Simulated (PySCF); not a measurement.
# Spin-rotation constants: `C[N+]#[C-]->[Ni](<-[C-]#[O+])(<-[C-]#[O+])<-[C-]#[O+]`, C₅H₃NNiO₃

Geometry:
| atom | x (Å) | y (Å) | z (Å) |
| --- | --- | --- | --- |
| Ni1 | 0.000 | 0.009 | -1.480 |
| C2 | 0.010 | 0.002 | 0.408 |
| N3 | 0.008 | -0.009 | 1.568 |
| C4 | 0.005 | -0.020 | 2.958 |
| H5 | -1.025 | 0.001 | 3.317 |
| H6 | 0.540 | 0.856 | 3.328 |
| H7 | 0.498 | -0.926 | 3.313 |
| C8 | 1.704 | 0.003 | -2.055 |
| O9 | 2.771 | 0.001 | -2.448 |
| C10 | -0.844 | 1.495 | -2.041 |
| O11 | -1.362 | 2.429 | -2.430 |
| C12 | -0.873 | -1.462 | -2.032 |
| O13 | -1.432 | -2.379 | -2.405 |

Method: GIAO BP86/def2-SVP (def2-TZVP on Ni) magnetisability, rotational g tensor and spin-rotation constants, non-relativistic, gas phase in PySCF. Geometry: GFN2-xTB.

**Question.** Give the nuclear spin-rotation constants along the inertial axes (H = +C I·J) beside the isotropic shieldings.

**Answer.** Rotational constants 1.0566, 0.6775, 0.6741 GHz. A star marks the isotopologue with that one atom substituted, in its own axes.
| atom | isotope | Caa (kHz) | Cbb (kHz) | Ccc (kHz) | mean (kHz) | σ (ppm) |
| --- | --- | --- | --- | --- | --- | --- |
| N3 | 14N | 0.016 | 0.092 | 0.091 | 0.066 | 107.7 |
| H5 | 1H | -0.104 | -0.025 | -0.032 | -0.053 | 28.5 |
| H6 | 1H | -0.105 | 0.008 | -0.064 | -0.054 | 28.5 |
| H7 | 1H | -0.103 | -0.069 | 0.012 | -0.053 | 28.5 |
| Ni1 | 61Ni* | -2.202 | -1.337 | -1.333 | -1.624 | -1411.3 |
| C2 | 13C* | 0.056 | 0.324 | 0.322 | 0.234 | 40.3 |
| C4 | 13C* | 0.115 | 0.103 | 0.102 | 0.106 | 168.5 |
| C8 | 13C* | 0.520 | 0.128 | 0.322 | 0.323 | 6.7 |
| O9 | 17O* | -0.446 | -0.091 | -0.305 | -0.281 | -18.1 |

For the geometry as given, no vibrational averaging.

Run time: the PySCF run behind this (13 atoms in its input) took 3.2 min of wall time on one thread of Intel Xeon Platinum 8175M, with a peak memory of 1.1 GiB. The host was shared, so the time is rough.
